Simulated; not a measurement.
The numbers below are computed, except where a source is named.
Question: Bk XXXIX, configuration [Kr] 4d10 4f13. Level of theory: Dirac Kohn-Sham, PBE, spin-unpolarised, spherical densities, point nucleus; open shells are shared between the two j in proportion to 2j + 1 (a radial shooting solver on a logarithmic mesh with Libxc functionals).

Spin-orbit splittings of the eigenvalues, e(l+1/2) - e(l-1/2), with zeta = 2 splitting/(2l+1) and mean radii in bohr:

shell  occ.  splitting (eV)  zeta (eV)  <r> j=l-1/2  <r> j=l+1/2
2p        6            5008       3339      0.04173      0.05267
3p        6            1176      784.1       0.1267       0.1462
3d       10           231.5      92.60       0.1256       0.1312
4p        6               ?          ?       0.2861       0.3211
4d       10           60.59      24.24       0.3133       0.3230
4f       13           17.28      4.937       0.3016       0.3061

Estimate the 4p splitting.

Answer: 327.2 eV (zeta = 218.2 eV).

The calculation behind this took 0.12 s (wall time) on one thread (processor not recorded).
